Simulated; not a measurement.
**What each rung costs, and what it gives**

Saddle point of C2H7FSi, closed shell (C₂H₇FSi (C[SiH](C)F) → C₂H₆Si (C[Si]C) + HF; bonds formed: F2–H3; bonds broken: Si1–F2, Si1–H3), PBE0-D4/def2-TZVP structure:

Si1  (0.786, -0.178, -0.220)
F2  (0.361, 0.430, -2.121)
H3  (1.363, 0.055, -1.809)
C4  (0.248, 1.327, 0.761)
C5  (-0.576, -1.438, 0.056)
H6  (0.320, 1.102, 1.832)
H7  (0.874, 2.197, 0.559)
H8  (-0.796, 1.579, 0.548)
H9  (-0.577, -1.745, 1.108)
H10  (-0.447, -2.332, -0.555)
H11  (-1.555, -0.997, -0.158)
(Å)

Barriers are electronic and count from the start structure reached by relaxing down the imaginary mode.

Computed with an electronic-structure code (basis: as named in each row); correlated methods freeze the cores. B3LYP uses VWN-RPA correlation. Extrapolation: Hartree–Fock as exp(−7.88 √X), correlation as X^−2.97.

Times are rough, for one single point on 4 threads of a shared host (Arm Neoverse V1).

The estimate by CCSD(T) at an estimated basis limit (MP2 extrapolated from triple and quadruple zeta, plus CCSD(T) − MP2 in triple zeta) is 94.27 kcal/mol.

```csv
method,basis,time (s),barrier (kcal/mol),method less estimate
HF,STO-3G,under 1,111.25,16.98
PBE-D4,STO-3G,under 1,75.43,-18.84
SPW92,def2-SVP,under 1,75.50,-18.77
B3LYP-D4,6-31G,under 1,71.44,-22.83
PBE-D4,def2-SVP,under 1,77.10,-17.17
PBE0-D4,def2-SVP,under 1,85.32,-8.96
SPW92,def2-TZVPP,1,79.31,-14.96
PBE-D4,def2-TZVPP,2,80.89,-13.38
BLYP-D4,def2-TZVPP,2,83.20,-11.07
BHLYP-D4,def2-TZVPP,2,99.42,5.15
B3LYP-D4,def2-TZVPP,2,90.02,-4.25
PBE0-D4,def2-TZVPP,2,89.33,-4.94
CAM-B3LYP-D4,def2-TZVPP,2,93.46,-0.81
CCSD(T),def2-SVP,3,90.72,-3.55
r2SCAN-D4,def2-TZVPP,4,89.65,-4.63
wB97M-V,def2-SVP,4,87.32,-6.95
r2SCAN0-D4,def2-TZVPP,4,94.76,0.49
RPA on PBE,def2-TZVPP,4,91.38,-2.89
B2PLYP,def2-TZVPP,5,92.96,-1.31
PBE-QIDH,def2-TZVPP,5,95.91,1.64
wB97X-V,def2-TZVPP,6,94.24,-0.03
B97M-V,def2-TZVPP,7,92.09,-2.18
wB97M-V,def2-TZVPP,7,91.51,-2.76
MP2,def2-QZVPP,20,95.59,1.32
CCSD(T),def2-TZVPP,98,94.19,-0.08
```

All methods are single points on the PBE0-D4 structures.

No T1 diagnostic of these runs exceeds 0.014. The restricted Hartree–Fock reference is unstable towards an unrestricted one at one or more of these structures.

Losses and insertions of silylenes and their heavier kin drive the gas-phase chemistry of silicon and germanium vapour deposition.
